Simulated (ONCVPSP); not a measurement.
## Transferability test, ONCV potential for curium (Cm)

Cm, optimised norm-conserving Vanderbilt (ONCV), made with ONCVPSP 4.0.1 (LDA (Perdew-Wang 92), scalar-relativistic). Core [Xe] 4f14, reference 5d10 5f7 6s2 6p6 6d1 (charge +2). Waves: 6s: rc 2.05 bohr, ncon 5, nbas 8, qcut 5.4 1/bohr, 2 projectors, debl 3.1 Ha; 6p: rc 2.25 bohr, ncon 4, nbas 8, qcut 5.2 1/bohr, 2 projectors, debl 3.6 Ha; 5d+6d: rc 1.50 bohr, ncon 5, nbas 10, qcut 11.5 1/bohr, 2 projectors; 5f: rc 1.65 bohr, ncon 5, nbas 10, qcut 12.4 1/bohr, 1 projector. Local part: polynomial inside 1.45 bohr (lpopt 4, dvloc0 0 Ha). Core correction: Teter function, fcfact 1.75, rcfact 1.7.

In the s channel the program set the typed energies aside and used -2.584, 0.050 Ha.

Energies are relative to the spin-unpolarised reference configuration 5d10 5f7 6s2 6p6 6d1; without spin polarisation the order of configurations can differ from experiment.

Q: Give the all-electron excitation energy and the error of the potential for: 5d10 5f7 6s2 6p6 6d1 7s2; 5d10 5f7 6s2 6p6 6d1 7s1; 5d10 5f7 6s2 6p6 6d0; 5d10 5f7 6s2 6p6 6d1 7p2.

A:

| valence configuration | charge | ΔE all-electron (eV) | error AE − PS (meV) |
| --- | --- | --- | --- |
| 5d10 5f7 6s2 6p6 6d1 7s2 | 0 | -20.519 | +12 |
| 5d10 5f7 6s2 6p6 6d1 7s1 | +1 | -13.140 | +7.4 |
| 5d10 5f7 6s2 6p6 6d0 | +3 | 18.990 | -8.1 |
| 5d10 5f7 6s2 6p6 6d1 7p2 | 0 | -12.910 | +14 |

Note: no bound ghost flagged; GHOST(+) flagged for s at 97.6 eV.

Run time: the ONCVPSP run behind this took 6.9 s (wall time) on one thread (processor not recorded).
